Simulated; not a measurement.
Results of a calculation; reference values are marked as such.
At+, 84 electrons, occupied as [Hg] 6p4.

Code: a radial shooting solver on a logarithmic mesh with Libxc functionals. Model: scalar-relativistic Kohn-Sham, PBEsol, spin-polarised, spherical densities, point nucleus; open shells are filled with parallel spins first (spin-orbit coupling, left out, can overturn this in heavy ions).

Energy parts (Ry):
| part | energy |
|---|---|
| total | -45723.2605 |
| kinetic | 52269.0914 |
| electron-nucleus | -114562.9882 |
| Hartree | 17380.5770 |
| exchange-correlation | -809.9406 |

Orbitals (lengths in bohr, moments of r in powers of bohr; r(max) is where P^2 peaks):
| orbital | occ. | eigenvalue (Ry) | r(max) |
|---|---|---|---|
| 1s up | 1 | -7050.109 | 0.009294 |
| 1s down | 1 | -7050.106 | 0.009294 |
| 2s up | 1 | -1278.663 | 0.05431 |
| 2s down | 1 | -1278.662 | 0.05431 |
| 2p up | 3 | -1087.345 | 0.04556 |
| 2p down | 3 | -1087.343 | 0.04556 |
| 3s up | 1 | -312.4635 | 0.1533 |
| 3s down | 1 | -312.4617 | 0.1533 |
| 3p up | 3 | -258.2097 | 0.1542 |
| 3p down | 3 | -258.2077 | 0.1542 |
| 3d up | 5 | -205.4856 | 0.1257 |
| 3d down | 5 | -205.4838 | 0.1257 |
| 4s up | 1 | -74.07045 | 0.3434 |
| 4s down | 1 | -74.06754 | 0.3434 |
| 4p up | 3 | -56.30848 | 0.3637 |
| 4p down | 3 | -56.30535 | 0.3637 |
| 4d up | 5 | -36.56431 | 0.3685 |
| 4d down | 5 | -36.56081 | 0.3685 |
| 4f up | 7 | -14.95868 | 0.3274 |
| 4f down | 7 | -14.95480 | 0.3274 |
| 5s up | 1 | -14.37099 | 0.7356 |
| 5s down | 1 | -14.36288 | 0.7356 |
| 5p up | 3 | -9.24442 | 0.8194 |
| 5p down | 3 | -9.23623 | 0.8195 |
| 5d up | 5 | -3.57406 | 0.9653 |
| 5d down | 5 | -3.55554 | 0.9647 |
| 6s up | 1 | -2.09013 | 1.709 |
| 6s down | 1 | -2.00399 | 1.695 |
| 6p up | 3 | -1.10830 | 2.125 |
| 6p down | 1 | -1.00853 | 2.113 |

The highest occupied level is 6p down at -13.722 eV. For comparison, the ionisation energy in NIST's Atomic Spectra Database is 17.88 eV (semi-empirical). In exact Kohn-Sham theory the highest level is minus the ionisation energy, but local and semilocal functionals leave it too shallow, through self-interaction and a potential that decays too fast; potentials with the right tail come closer. The density falls to 0.001 e/bohr^3 at r = 4.30 bohr. Spin moment in Bohr magnetons: 2. Summed over all electrons, <r^2> = 63.70 bohr^2, which gives a Langevin (diamagnetic) susceptibility term of -50.4 x 10^-6 cm^3/mol.

Run time: the calculation behind this took 0.43 s of wall time on one thread (processor not recorded).
